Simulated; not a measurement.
The numbers below are computed, except where a source is named.
Excited configurations of Sg+: one electron is placed in a higher orbital outside [Rn] 5f14 6d3 7s1. The ground configuration is [Rn] 5f14 6d3 7s2. Code: a radial shooting solver on a logarithmic mesh with Libxc functionals. Model: Dirac Kohn-Sham, BLYP, spin-unpolarised, spherical densities, point nucleus; open shells fill j = l - 1/2 first. Excitation = E - E(ground); binding = E(ion) - E, where the ion is the core of charge +2; n* = 2/sqrt(2 binding) in atomic units, and the quantum defect is n - n*.

| outer orbital | excitation (eV) | binding (eV) | n* | quantum defect | eigenvalue (eV) | <r> (bohr) |
|---|---|---|---|---|---|---|
| 6f5/2 | 14.094 | 3.592 | 3.892 | 2.108 | -2.343 | 7.956 |
| 7p1/2 | 5.517 | 12.169 | 2.115 | 4.885 | -8.999 | 3.416 |
| 7d3/2 | 12.434 | 5.252 | 3.219 | 3.781 | -3.709 | 6.496 |
| 7f5/2 | 15.135 | 2.551 | 4.619 | 2.381 | -1.839 | 13.43 |

The Delta-SCF ionisation energy is 17.687 eV (NIST Atomic Spectra Database: 17.1 eV, semi-empirical). Self-interaction in the functional shifts the binding energies and quantum defects, so they are the method's values and not measured ones. Spin polarisation and multiplet splitting are left out, so open shells lie too high by an amount that depends on their filling.

Beside tabulated values, note that spin-unpolarised runs miss the spin-polarisation part of the exchange energy of open shells.

Timing: 6 timed runs behind this needed 0.26 to 0.75 s of wall time each (median 0.27 s), on one thread (processor not recorded).
